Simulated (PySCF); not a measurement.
[W(SH)(CO)5]-, C₅HO₅SW (charge -1 and singlet state).
Bonds: W1–S2, W1–C4, W1–C6, W1–C8, W1–C10, W1–C12, C4–O5, C6–O7, C8–O9, C10–O11, C12–O13. Hydrogens: H3 on S2.

Method: PBE0-D3(BJ)/def2-SVP geometry optimisation, gas phase, def2 core potentials past Kr in PySCF 2.14.0.

Question: Give the optimised bond lengths and angles.

Answer: 
```tsv
bond	length (Å)
W1–S2	2.626
W1–C4	1.985
W1–C6 and 3 like bonds	2.055
S2–H3	1.352
C4–O5	1.165
C6–O7 and 3 like bonds	1.152
```

Bonds in one row agree within 0.01 Å and their mean is given. A selection of angles:
```tsv
angle	degrees
S2–W1–C4	179.5
S2–W1–C6	88.1
C4–W1–C6	91.4
C4–W1–C8	92.5
C6–W1–C8	176.0
C6–W1–C10	89.6
W1–S2–H3	98.1
W1–C4–O5	179.8
W1–C6–O7	179.9
```

W1 (tungsten bonded to 5 C and S) is octahedral (the three widest angles are 179.5°, 176.0° and 175.2°, the others run from 87.2° to 92.8°). The C–W distances run from 1.985 Å (W1–C4) to 2.055 Å (W1–C12), a spread of 0.070 Å.

Point group: near Cs, missed by 0.24 Å at most; the miss may be what the optimiser left on a soft mode. Stationary, but not proved a minimum. The geometry's basis has no diffuse functions, a weakness for an anion.

Hardware: one thread, Arm Neoverse V2 (aarch64), on a shared host. Cost: 3.3 min of wall time, 1.2 GiB resident at most. That covers the optimisation of the geometry.
